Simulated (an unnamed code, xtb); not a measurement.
# Two isomers of CH3BF3Ge+

Structure a: `[CH3][Ge+]([F])[B](F)F`, a singlet. Structure b: `FB[CH2][Ge+]([F])[F]`, a singlet. Both are isolated ions in the gas phase, relaxed with B3LYP-D3(BJ)/def2-SVP; the shapes shown needn't be the lowest conformers.

a (Å):

```xyz
9

C    -0.2766    0.6697    2.7963
B     2.9760   -0.6396    1.3002
F     2.1275    2.2966    2.0659
F     3.8357   -1.1244    2.1324
F     2.9169   -0.8851    0.0339
Ge    1.5088    0.7001    2.0956
H    -0.4194    1.5566    3.4328
H    -0.9661    0.7195    1.9327
H    -0.4553   -0.2667    3.3472
```

b (Å):

```yaml
atoms:
  - { symbol: C, position_ang: [-0.2711, -1.0736, 0.0046] }
  - { symbol: B, position_ang: [-0.7829, -1.2491, 1.4990] }
  - { symbol: F, position_ang: [0.2345, -1.6046, 2.3139] }
  - { symbol: F, position_ang: [2.2520, -3.0592, 0.2432] }
  - { symbol: F, position_ang: [2.7867, -0.3863, 0.7411] }
  - { symbol: Ge, position_ang: [1.5934, -1.5030, 0.3066] }
  - { symbol: H, position_ang: [-1.8892, -1.1062, 1.9219] }
  - { symbol: H, position_ang: [-0.7084, -1.7857, -0.7173] }
  - { symbol: H, position_ang: [-0.3606, -0.0478, -0.3942] }
```

Which of the two would you expect CCSD(T)/def2-SVP + ΔMP2/def2-TZVPP electronic energies to favour?

Structure a; the calculation gives E(b) − E(a) = +24.6 kcal/mol.

Level by level:

| level | geometry | E(b) − E(a) (kcal/mol) | departure from the last row (kcal/mol) | job, with rough time for the two |
| --- | --- | --- | --- | --- |
| B3LYP-D3(BJ)/def2-SVP | B3LYP-D3(BJ)/def2-SVP | +30.0 | +5.4 | optimisation, 78 s |
| HF/def2-SVP | B3LYP-D3(BJ)/def2-SVP | +28.7 | +4.1 | part of the CCSD(T) run |
| MP2/def2-SVP | B3LYP-D3(BJ)/def2-SVP | +24.9 | +0.3 | part of the CCSD(T) run |
| CCSD(T)/def2-SVP | B3LYP-D3(BJ)/def2-SVP | +26.0 | +1.4 | single point |
| CCSD(T)/def2-SVP + ΔMP2/def2-TZVPP | B3LYP-D3(BJ)/def2-SVP | +24.6 |  | single point, 28 s |

As drawn, b has 1 C–B, 1 F–Ge, 1 B–H in place of 1 B–Ge, 1 B–F, 1 C–H.

None of the levels shown reverses the order. The largest departure from CCSD(T)/def2-SVP + ΔMP2/def2-TZVPP is that of B3LYP-D3(BJ)/def2-SVP, 5.4 kcal/mol. Levels run at GFN2-xTB geometries aren't shown. The last row adds to CCSD(T) the change of the MP2 difference between the two basis sets, here −1.4 kcal/mol.

With harmonic frequencies from B3LYP-D3(BJ)/def2-SVP (ideal gas, rigid rotor, one conformer each, 298.15 K, 1 atm): on the last row, ΔE + ΔZPE = +23.7 kcal/mol. A mode under 50 cm⁻¹ makes harmonic enthalpies and free energies unreliable, so none is given.

The correlated steps freeze 14 core orbitals; the filled d shell of Ge is correlated, in a basis made for valence electrons. Programs: unnamed code; the last row on 4 threads of AMD EPYC 7R43 64-Core Processor (Zen 3) on a shared host.

Timing: 14 timed runs behind this (inputs of 9 atoms) took 0.35 to 60 s of wall time each (median 3.6 s), on 4 threads of AMD EPYC 7R43 (Zen 3). The machines were shared with other jobs. The unnamed code was a development build.
